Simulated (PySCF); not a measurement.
**Bk⁵⁶⁺: ionisation energy**

Bk⁵⁶⁺ [Kr] 4d5 [4d3/2^4 4d5/2^1, M_J = 5/2] → Bk⁵⁷⁺ [Kr] 4d4 [4d3/2^4, M_J = 0], as a difference of total energies. Calculation: PySCF 2.14, in an uncontracted even-tempered set (16 s from 9.2 bohr⁻², ratio 2.8; 14 p from 12 bohr⁻², ratio 2.8; 9 d from 12 bohr⁻², ratio 2.8; 3 f from 47 bohr⁻², ratio 3); the two-component X2C-1e Hamiltonian. Correlated levels: [Ar] 3d10 frozen; the 90 highest virtual spinors dropped. "Screened" scales the spin-orbit matrix elements by Boettger's factors to mimic the two-electron term; Breit and QED terms are absent.

```json
{"method": "GHF (spin-free)", "ionisation energy (eV)": "3516.1"}
{"method": "GMP2 (spin-free)", "ionisation energy (eV)": "3515.9"}
{"method": "GHF (screened spin-orbit)", "ionisation energy (eV)": "3469.0"}
{"method": "GMP2 (screened spin-orbit)", "ionisation energy (eV)": "3468.7"}
```

Breit and QED terms and the two-electron picture change are absent.

The spin-free rows relax to the high-spin LS determinant and lack the spin-orbit shift.

The labels give the starting determinants; with spin-orbit coupling the two ends relaxed to ⟨J²⟩ = 8.75, ⟨L²⟩ = 7.31, ⟨S²⟩ = 2.80 and ⟨J²⟩ = 0.00, ⟨L²⟩ = 2.69, ⟨S²⟩ = 2.69.

For comparison: 3469 ± 5 eV (theoretical estimate listed by NIST; NIST Atomic Spectra Database, ionization energies).
